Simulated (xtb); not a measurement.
Here is a job for xtb.
```
$ xtb mol.xyz --gfn 0 --chrg 1 --ohess --json

# file mol.xyz
15

O      1.98331428    -0.63990152    -0.02728142
C      0.78245456    -0.23407416    -0.00464625
C      0.31689025     1.12909171     0.26854165
C     -1.16730756     1.11833699    -0.12427967
C     -1.58915877    -0.33179118     0.12646995
C     -0.34204424    -1.13686668    -0.25687164
H      2.68935033     0.01943392     0.12315407
H      0.41019061     1.29208358     1.35221572
H      0.91336981     1.90936287    -0.20995171
H     -1.75480918     1.82761363     0.45161533
H     -1.27179405     1.36978737    -1.17969754
H     -1.82052009    -0.48585570     1.18041121
H     -2.46133190    -0.61574005    -0.45514328
H     -0.34313553    -1.35910584    -1.33335732
H     -0.23283981    -2.10654762     0.23372077
```

Problem. Estimate the total energy at the end of the optimisation that GFN0-xTB (xtb) returns for this input.

Solution. -17.1342 Eh

Problem. Give the HOMO-LUMO gap at the level GFN0-xTB.

Solution. 4.64 eV

Problem. What zero-point energy does GFN0-xTB give?

Solution. 81.5 kcal/mol

Problem. What harmonic frequencies (imaginary ones negative) does GFN0-xTB give?

Solution. 85, 199, 369, 389, 526, 560, 694, 804, 815, 852, 893, 911, 951, 974, 1023, 1031, 1067, 1095, 1140, 1156, 1218, 1231, 1239, 1265, 1272, 1421, 1423, 1459, 1464, 1483, 3053, 3055, 3066, 3073, 3079, 3084, 3094, 3097, 3416 cm⁻¹
